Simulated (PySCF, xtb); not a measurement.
CH8N2Si3, SMILES [Si@@H]1(N)N=C([SiH2]1)[SiH3].

GFN2-xTB (xtb) at its own geometry gives an orbital gap of 1.68 eV and a dipole moment of 1.85 D.

Coordinates come from a B3LYP-D3(BJ)/def2-SVP optimisation. The structure was generated by enumeration; whether it is a known compound was not checked. The values are those of a single conformer.

Q: What does M06-2X/def2-TZVP (PySCF) give? (The exact figures need the calculation; the answer reports its results.)

A: gap 7.01 eV (levels -7.37 and -0.36 eV), dipole 1.74 D.
